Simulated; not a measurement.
Coupled-cluster diagnostics for TaSe2⁺.

Geometry of the singlet (r2SCAN-D4/def2-TZVP):

```xyz
3

Ta    0.2192    1.1069   -0.7914
Se   -0.7264    0.1072    1.1488
Se    0.5072   -1.2141   -0.3574
```

In the def2 sets Ta takes a core potential; there is no spin–orbit coupling. Correlated methods freeze 18 core orbitals; core or outer-core shells of Ta, Se are correlated, in sets that lack core-valence functions. No other spin state of charge 1 was run. Another isomer (singlet) lies 1.28 eV lower at PBE0-D4/def2-TZVP; other spin states weren't run for this one.

Q: Estimate the CCSD(T) correlation energy, the shares of MP2 and (T), T1 and the reference's ⟨S²⟩ for: charge 1, singlet, own geometry in def2-TZVPP; and the rough time on 4 threads of AMD EPYC 7B13 on a shared host.

A: 
```json
{"state": "charge 1, singlet, own geometry", "basis": "def2-TZVPP", "correlation (eV)": "-25.438", "MP2 share (%)": "95.8", "(T) share (%)": "6.0", "T1": "0.048", "⟨S²⟩ (pure)": "0.00 (0.00)", "wall time": "32 s", "remarks": "restricted SCF unstable"}
```
Customary marks for T1 are 0.02 (closed shells), 0.045 (open shells) and about 0.05 (3d metals). T1 exceeds 0.02 in 1 of 1 rows and 0.045 in 1; the higher it lies, the less the single-reference result can be trusted.
